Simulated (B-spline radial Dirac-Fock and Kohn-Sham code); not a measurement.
## Compton profile of At⁵⁰⁺

System: the At⁵⁰⁺ ion, 1s2 2s2 2p6 3s2 3p6 3d10 4s2 4p5.

The computed values come from a radial atomic solver: the impulse approximation on Dirac-Fock orbitals of the configuration average with a finite nucleus. pz is in atomic units of momentum; subshell profiles are per electron, for a selection of subshells; open shells are spread over both j values by their weights.

```
 pz   J total   J 2s1/2   J 2p3/2   J 3p3/2   J 4p3/2
2.5     1.275    0.0292    0.0166    0.0405    0.0702
  3     1.228    0.0289    0.0166    0.0403    0.0670
  4     1.120    0.0281    0.0166    0.0395    0.0571
  5     1.005    0.0272    0.0166    0.0382    0.0440
  7    0.8046    0.0249    0.0165    0.0334    0.0198
 10    0.6175    0.0207    0.0161    0.0227   0.00786
 15    0.3944    0.0134    0.0146   0.00752   0.00586
 20    0.2368   0.00753    0.0123   0.00242   0.00174
 30   0.09941   0.00190   0.00697   0.00177  0.000549
 40   0.04883  0.000793   0.00337   0.00114  0.000407
 60   0.01616  0.000690  0.000712  0.000257  9.55e-05
100  0.003612  0.000273  4.80e-05  1.61e-05  5.84e-06
```

Task: What is the peak value J(0), and which subshell contributes most to it?

Result: J(0) = 1.386. The 4p3/2 subshell gives the largest part, 18 %.

Mean momentum ⟨p⟩ by subshell (a.u.): 1s1/2 96.3, 2s1/2 34.4, 2p1/2 44.9, 2p3/2 37.7, 3s1/2 17.6, 3p1/2 20.9, 3p3/2 18.8, 3d3/2 22.5, 3d5/2 21.8, 4s1/2 10.8, 4p1/2 12.1, 4p3/2 11.4.
